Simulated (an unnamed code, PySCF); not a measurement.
Ga(F)3(NH3) (F3GaH3N), SMILES N.[F][Ga]([F])[F] (of its parts, which are bonded in the computed structure), neutral, multiplicity 1. Atoms are numbered in the order given.

```xyz
8

Ga    -0.0001     0.0000     0.1804
F      1.6466     0.5274     0.4835
F     -0.3665    -1.6898     0.4837
F     -1.2800     1.1625     0.4837
N      0.0000     0.0000    -1.8725
H     -0.7092     0.6449    -2.2288
H     -0.2038    -0.9367    -2.2288
H      0.9132     0.2918    -2.2286
```

Geometry: r2SCAN-D4/def2-SVP. The structure was generated by enumeration; whether it is a known compound was not checked.

Two levels are set side by side: PBE-D3(BJ)/def2-SVP (unnamed code) and r2SCAN-D4/def2-SVP (unnamed code). Each level has its own optimised geometry; the coordinates shown are those of the second. Frequencies come from the Hessian of PySCF at each geometry. Differences are taken from unrounded values.

```csv
quantity,r2SCAN-D4
mean bond length (Å),1.484
bond Ga1–F2 (Å),1.755
bond Ga1–F3 (Å),1.755
bond Ga1–F4 (Å),1.755
bond Ga1–N5 (Å),2.053
bond N5–H6 (Å),1.023
bond N5–H7 (Å),1.023
bond N5–H8 (Å),1.023
highest harmonic wavenumber (cm⁻¹),3594
mean harmonic wavenumber (cm⁻¹),1100
zero-point energy (kcal/mol),28.32
```

Q: What does PBE-D3(BJ) give, and how far is it from r2SCAN-D4? (An estimate is asked for; the answer gives what the named calculation found.)

A: 
| quantity | PBE-D3(BJ) | PBE-D3(BJ) minus r2SCAN-D4 |
|---|---|---|
| mean bond length (Å) | 1.498 | 0.014 |
| bond Ga1–F2 (Å) | 1.773 | 0.018 |
| bond Ga1–F3 (Å) | 1.773 | 0.018 |
| bond Ga1–F4 (Å) | 1.773 | 0.018 |
| bond Ga1–N5 (Å) | 2.077 | 0.024 |
| bond N5–H6 (Å) | 1.030 | 0.007 |
| bond N5–H7 (Å) | 1.030 | 0.007 |
| bond N5–H8 (Å) | 1.030 | 0.007 |
| highest harmonic wavenumber (cm⁻¹) | 3513 | -81 |
| mean harmonic wavenumber (cm⁻¹) | 1069 | -31 |
| zero-point energy (kcal/mol) | 27.51 | -0.80 |
